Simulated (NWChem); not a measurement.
```csv
,SMILES,formula,geometry optimised at
A,[NH2][InH][F],InNH3F,PBE0/def2-SVP
B,[NH2][Cd][SiH3],CdSiNH5,PBE0/def2-SVP
C,[AlH]([OH])[AsH2],AlAsH4O,PBE0/def2-SVP
D,FB[AsH2],BAsH3F,PBE0/def2-SVP
```

Task: Rank by dipole moment, lowest first, as NWChem gives it at B97-D/def2-SVP; def2 core potentials past Kr. Flexible species stand in one conformer each, which need not be the lowest.

Result: D (0.54 D), B (1.11 D), C (1.56 D), A (3.15 D)
